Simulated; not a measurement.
The numbers below are computed, except where a source is named.
All-electron atom: Rn+ in [Hg] 6p5 (the NIST ground configuration).

Level of theory: scalar-relativistic Kohn-Sham, SCAN, spin-unpolarised, spherical densities, finite nucleus; meta-GGA in the generalised Kohn-Sham scheme; Fermi nuclear charge, rms radius 5.6915 fm (a radial shooting solver on a logarithmic mesh with Libxc functionals).

Energy parts (hartree):
total: -23550.5737
kinetic: 26987.8763
electron-nucleus: -59040.7176
Hartree: 8923.0658
exchange-correlation: -420.7983

Orbitals (lengths in bohr, moments of r in powers of bohr):
[
 {"orbital": "1s", "occ.": "2", "eigenvalue (hartree)": "-3626.211", "<1/r>": "109.2"},
 {"orbital": "2s", "occ.": "2", "eigenvalue (hartree)": "-661.8299", "<1/r>": "25.73"},
 {"orbital": "2p", "occ.": "6", "eigenvalue (hartree)": "-561.2798", "<1/r>": "22.18"},
 {"orbital": "3s", "occ.": "2", "eigenvalue (hartree)": "-163.1140", "<1/r>": "9.529"},
 {"orbital": "3p", "occ.": "6", "eigenvalue (hartree)": "-134.5410", "<1/r>": "8.511"},
 {"orbital": "3d", "occ.": "10", "eigenvalue (hartree)": "-107.0548", "<1/r>": "7.945"},
 {"orbital": "4s", "occ.": "2", "eigenvalue (hartree)": "-39.42476", "<1/r>": "4.122"},
 {"orbital": "4p", "occ.": "6", "eigenvalue (hartree)": "-30.02983", "<1/r>": "3.683"},
 {"orbital": "4d", "occ.": "10", "eigenvalue (hartree)": "-19.65317", "<1/r>": "3.319"},
 {"orbital": "4f", "occ.": "14", "eigenvalue (hartree)": "-8.38805", "<1/r>": "2.950"},
 {"orbital": "5s", "occ.": "2", "eigenvalue (hartree)": "-7.87482", "<1/r>": "1.783"},
 {"orbital": "5p", "occ.": "6", "eigenvalue (hartree)": "-5.13927", "<1/r>": "1.541"},
 {"orbital": "5d", "occ.": "10", "eigenvalue (hartree)": "-2.07765", "<1/r>": "1.223"},
 {"orbital": "6s", "occ.": "2", "eigenvalue (hartree)": "-1.15267", "<1/r>": "0.6988"},
 {"orbital": "6p", "occ.": "5", "eigenvalue (hartree)": "-0.59883", "<1/r>": "0.5438"}
]

The highest occupied level is 6p at -16.295 eV. Summed over all electrons, <r^2> = 64.63 bohr^2, which gives a Langevin (diamagnetic) susceptibility term of -51.2 x 10^-6 cm^3/mol. For comparison, the ionisation energy in NIST's Atomic Spectra Database is 19.0 eV (theoretical). In exact Kohn-Sham theory the highest level is minus the ionisation energy, but local and semilocal functionals leave it too shallow, through self-interaction and a potential that decays too fast; potentials with the right tail come closer. The density falls to 0.001 e/bohr^3 at r = 4.25 bohr.

Beside tabulated values, note that spin-unpolarised runs miss the spin-polarisation part of the exchange energy of open shells, and scalar-relativistic runs lack spin-orbit coupling.

Time and hardware: the run behind this needed 0.17 s (wall time) on one thread (processor not recorded).
